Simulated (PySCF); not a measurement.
Several orderings of computed values.

Species are written as SMILES; each is one conformer at its optimised geometry, gas phase, non-relativistic unless stated. Electronic properties by PySCF.

Dipoles, sizes and rotational constants follow the conformer. The torsions of the flexible species, by atom-mapped SMILES:
- `[CH3:1][CH:2]([CH3:3])[NH:4][C:5]([CH3:6])([CH3:7])[CH3:8]`: C1–C2–N4–C5 -78°, C2–N4–C5–C6 82°
- `[CH3:1][O:2][C:3](=[O:4])/[CH:5]=[CH:6]/[CH:7]([F:8])[F:9]`: C1–O2–C3–O4 0°, O2–C3–C5–C6 175°, C5–C6–C7–F8 7°
- `[OH:1][CH2:2][c:3]1[cH:4][cH:5][cH:6][o:7]1`: O1–C2–C3–C4 -114°, H–O1–C2–C3 -55°
- `[CH3:1][O:2][C:3](=[O:4])[c:5]1[n:6][cH:7][n:8]([SiH3:9])[n:10]1`: C1–O2–C3–O4 0°, O2–C3–C5–N6 0°
- `[CH3:1][C:2](=[O:3])[c:4]1[cH:5][c:6]([CH3:7])[cH:8][cH:9][p:10]1`: C1–C2–C4–C5 180°
- `[CH3:1][O:2][SiH2:3][O:4][C@@H:5]([CH3:6])[CH2:7][SiH3:8]`: C1–O2–Si3–O4 177°, O2–Si3–O4–C5 175°, Si3–O4–C5–C6 145°, O4–C5–C7–Si8 -48°
- `[CH3:1][O:2][SiH2:3][O:4][CH2:5][C@@H:6]([CH3:7])[SiH3:8]`: C1–O2–Si3–O4 176°, O2–Si3–O4–C5 52°, Si3–O4–C5–C6 -168°, O4–C5–C6–C7 -160°
- `[CH3:1][CH:2]([CH3:3])[CH:4]([NH2:5])[CH:6]([CH3:7])[CH3:8]`: C1–C2–C4–N5 62°, C2–C4–C6–C7 -53°, H–N5–C4–C2 58°, H–N5–C4–C2 -62°
- `[CH3:1][O:2][C:3](=[O:4])[c:5]1[cH:6][n:7][n:8]([SiH3:9])[n:10]1`: C1–O2–C3–O4 0°, O2–C3–C5–C6 180°
- `[CH3:1][C:2]#[C:3][P:4]([CH3:5])[c:6]1[cH:7][cH:8][o:9][cH:10]1`: C3–P4–C6–C7 57°

Question: Rank by HOMO–LUMO gap, highest first (PBE0/pcSseg-1 at GFN2-xTB geometries).
A. `COC(=O)/C=C/C(F)F`
B. `CC(C)NC(C)(C)C`
C. `OCc1ccco1`
D. `C([SiH3])[C@H](C)O[SiH2]OC`
E. `CC(=O)c1cc(C)ccp1`
F. `COC(=O)C1=NN([SiH3])C=N1`
G. `CO[SiH2]OC[C@@H](C)[SiH3]`

Answer: G (8.86 eV), D (8.52 eV), B (7.48 eV), F (6.87 eV), C (6.75 eV), A (6.58 eV), E (5.00 eV).

Question: Rank by smallest rotational constant, lowest first (GFN2-xTB).
A. `COC(=O)c1ncn([SiH3])n1`
B. `COC(=O)/C=C/C(F)F`
C. `CC(C)C(N)C(C)C`
D. `OCc1ccco1`

Answer: A (0.495 GHz), B (0.586 GHz), C (1.149 GHz), D (1.665 GHz).

Question: By how much do the two ends of that ranking differ?

Answer: By 1.170 GHz, between `OCc1ccco1` and `COC(=O)c1ncn([SiH3])n1`.

Question: Rank by HOMO energy, lowest first (PBE0/pcSseg-1 at GFN2-xTB geometries).
A. `CC(C)NC(C)(C)C`
B. `CC(c1cc(ccp1)C)=O`
C. `COC(=O)c1ncn([SiH3])n1`
D. `CC(C)C(N)C(C)C`
E. `c1c(nn(n1)[SiH3])C(=O)OC`

Answer: E (-8.16 eV), C (-8.00 eV), B (-7.22 eV), D (-6.66 eV), A (-6.23 eV).

Question: By how much do the two ends of that ranking differ?

Answer: By 1.93 eV, between `CC(C)NC(C)(C)C` and `COC(=O)c1cnn([SiH3])n1`.

Question: Rank by dipole moment, highest first (PBE0/pcSseg-1 at GFN2-xTB geometries).
A. `COC(=O)/C=C/C(F)F`
B. `CC(C)C(N)C(C)C`
C. `c1nc(C(OC)=O)nn1[SiH3]`
D. `CC(C)NC(C)(C)C`
E. `CO[SiH2]OC[C@@H](C)[SiH3]`
F. `CC#CP(C)c1ccoc1`

Answer: C (3.54 D), E (2.43 D), A (2.08 D), F (1.69 D), B (1.33 D), D (0.93 D).

Question: Give the two extremes of that set in atomic units.

Answer: `CC(C)NC(C)(C)C`: 0.36 au; `COC(=O)c1ncn([SiH3])n1`: 1.39 au.

Time and hardware: 10 timed runs behind this (PBE0/pcSseg-1 NMR shielding; inputs of 13 to 25 atoms) took 14 s to 2 min of wall time each (median 46 s), on one thread of various Arm Neoverse and Intel Xeon processors (where recorded). Some hosts were shared, so the times are rough.
